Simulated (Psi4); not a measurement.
F2S, triplet, geometry from GFN2-xTB (a higher spin typed on purpose: for a closed-shell molecule this is an excited state).

Input for Psi4:
```
memory 2 GB

molecule {
0 3
F    -1.06282617   -0.59373096   -0.00094504
S    -0.09238123    0.70770983   -0.00877839
F     1.22705948   -0.66441984    0.01655107
}

set {
  basis aug-cc-pvtz
  reference uks
}

energy('pbe0')
print_variables()
```

### Question
What does this run give for the number of basis functions, total energy?

### Answer

```
Quantity                         Result
-------------------------  ------------
number of basis functions           142
total energy               -597.5199 Eh
```

These values belong to the state on which the SCF converged, which isn't shown to be the lowest.

### Question
Roughly what does it cost on one core?

### Answer
around 19 core-seconds (rough).
